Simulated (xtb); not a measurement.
Br₅Ta, triplet, at a GFN2-xTB geometry (such geometries of metal compounds can be far from the true shape) (the triplet is an excited state: Ta(V) is d⁰, and the ground state is a closed-shell singlet).

xtb was given this input:
```
$ xtb mol.xyz --gfn 2 --uhf 2 --etemp 5000 --json

# file mol.xyz
6

Ta     0.00000000    -0.00000000    -0.00000000
Br     1.88152965    -0.55969072     1.74405200
Br    -1.88152965     0.55969072    -1.74405200
Br     0.40586108     2.42269159     0.33962195
Br     1.25329277    -1.23404774    -1.74810876
Br    -1.65915386    -1.18864385     1.40848681
```

**Question.** What does this run give for the total energy (a free energy at this electronic temperature), dipole moment, partial charges in atom order?

**Answer.** 
| Item | Result |
|---|---|
| total energy (a free energy at this electronic temperature) | -22.6729 Eh |
| dipole moment | 0.00 D |
| partial charges in atom order | Ta1 0.80, Br2 -0.17, Br3 -0.17, Br4 -0.15, Br5 -0.15, Br6 -0.15 |
